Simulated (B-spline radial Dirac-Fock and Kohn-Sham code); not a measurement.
These are calculated numbers from a radial B-spline solver; the model is Dirac-Fock ΔSCF + Breit + QED. Free atoms and ions in their tabulated ground configurations, energies from the vacuum level.

**Question.** Order these levels by binding energy, lowest first.
A. Fr 2p3/2
B. Hf²⁺ 2s
C. Tl⁵⁺ 2s
D. Cf³⁺ 2p3/2
E. Kr⁺ 1s
F. Fr⁺ 2s

**Answer.** B (11301.1 eV), E (14339.5 eV), A (15031.8 eV), C (15428.5 eV), F (18652.6 eV), D (19942.4 eV).
